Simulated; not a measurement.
Geometry optimisation, RKS B3LYP-D4/def2-SVP.

The input (input.yaml):

```yaml
crystal:
  periodic: [false, false, false]
  atoms:
    - { symbol: Br, position_ang: [-2.04322, -1.59984, 0.02582] }
    - { symbol: C, position_ang: [-0.50799, -0.5745, 0.06356] }
    - { symbol: C, position_ang: [0.75257, -0.43709, 0.34483] }
    - { symbol: C, position_ang: [0.05971, 0.77187, -0.25112] }
    - { symbol: H, position_ang: [1.66946, -0.82093, 0.7159] }
    - { symbol: H, position_ang: [-1.55767, -0.83118, 0.20635] }
    - { symbol: H, position_ang: [0.25132, 1.04448, -1.28366] }
basis:
  gaussian: { orbitals: def2-SVP }
hamiltonian:
  xc: b3lyp
  dispersion: d4
relax:
  f_tol: 0.02
  max_steps: 50
```

Run as:

```bash
$ dft run input.yaml --threads 2 --pin off --max-ram 3072MiB --backend cpu --events-out ev --progress --plain --runs-dir out
```

Where does it end, and by what steps?

The forces met the threshold. After 12 steps the energy has fallen by 17.596 eV; Br1 moved furthest, 1.20 Å. The start is strongly strained (largest force component 48 eV/Å), so its close contacts needn't be bonds. Parted: Br1–C2, C2–H6.

```tsv
step	energy less start (eV)	largest force component (eV/Å)	accepted
0	0.0000	47.963	yes
1	-9.8275	13.242	yes
2	-13.0916	5.529	yes
3	-14.8715	2.916	yes
4	-16.0625	2.682	yes
5	-16.8113	2.564	yes
6	-17.4595	1.154	yes
7	-17.5554	0.372	yes
8	-17.5733	0.249	yes
9	-17.5883	0.351	yes
10	-17.5943	0.166	yes
11	-17.5959	0.027	yes
12	-17.5961	0.008	yes
```

```xyz
7
Properties=species:S:1:pos:R:3
Br -3.131 -2.078 0.223
C -0.309 -0.435 -0.010
C 1.045 -0.222 0.306
C 0.444 0.639 -0.519
H 1.929 -0.554 0.851
H -1.827 -1.327 0.118
H 0.473 1.529 -1.147
```

Run time: 22 s on 2 threads of Arm Neoverse V2, with other jobs on the host, peak memory 0.19 GiB.
